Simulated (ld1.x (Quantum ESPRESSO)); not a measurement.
# Building the PAW potential for Ag (PBEsol, fully relativistic).

Ag (Z = 47), PAW, made with ld1.x (Quantum ESPRESSO) 7.5 (PBEsol, fully relativistic). Core [Kr], reference 4d10 5s0 5p0 (charge +1). Waves: 5s (bound, empty): rcut 1.55, rcutus 2.10 bohr; 5s channel at 1.25 Ry: rcut 1.55, rcutus 2.10 bohr; 5p (bound, empty): rcut 2.35, rcutus 3.00 bohr; 5p channel at -0.05 Ry: rcut 2.35, rcutus 3.00 bohr; 4d (bound): rcut 1.45, rcutus 2.00 bohr; 4d channel at -0.2 Ry: rcut 1.45, rcutus 2.00 bohr. Local part: all-electron potential smoothed inside 2.10 bohr (lloc = -2). Core correction: Bessel-smoothed model core, default radius (core density twice the valence density). Augmentation charge: BG, radius 1.65 bohr.

Open shells are filled in proportion to 2j + 1 (rel_dist='average').

Results:

```
Largest excitation error : -339 meV (all-electron minus pseudo) for 4d8 5s0 5p0, out of 7 test configurations
```

The ghost test of this file was not conclusive.

Generation and tests took about 3.8 s on one core of a shared server CPU.
